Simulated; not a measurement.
Be, configuration [He] 2s2.

Calculated with a radial shooting solver on a logarithmic mesh with Libxc functionals: non-relativistic Kohn-Sham, LDA (Slater exchange, VWN5 correlation), spin-unpolarised, spherical densities, point nucleus.

Energy parts (eV):
| part | energy |
|---|---|
| total | -393.129 |
| kinetic | 389.379 |
| electron-nucleus | -907.691 |
| Hartree | 193.616 |
| exchange-correlation | -68.433 |

Orbitals (lengths in bohr, moments of r in powers of bohr; <r^-3> diverges for s and p1/2; r(90%) holds 90 % of the orbital's charge):
orbital  occ.  eigenvalue (eV)   <r^2>  r(90%)  <r^-3>   <1/r>
1s          2        -104.9383  0.2466   0.767       -   3.626
2s          2          -5.5986   8.256    4.18       -  0.5438
2p          0          -2.1001   12.93    5.40  0.2862  0.4236

The highest occupied level is 2s at -5.599 eV. Virial ratio -V/T = 2.00963. The electron density at the nucleus is 34.86 e/bohr^3. The density falls to 0.001 e/bohr^3 at r = 4.15 bohr. Summed over all electrons, <r^2> = 17.00 bohr^2, which gives a Langevin (diamagnetic) susceptibility term of -13.5 x 10^-6 cm^3/mol.

Cost: the run behind this took 0.29 s of wall time on one thread (processor not recorded).
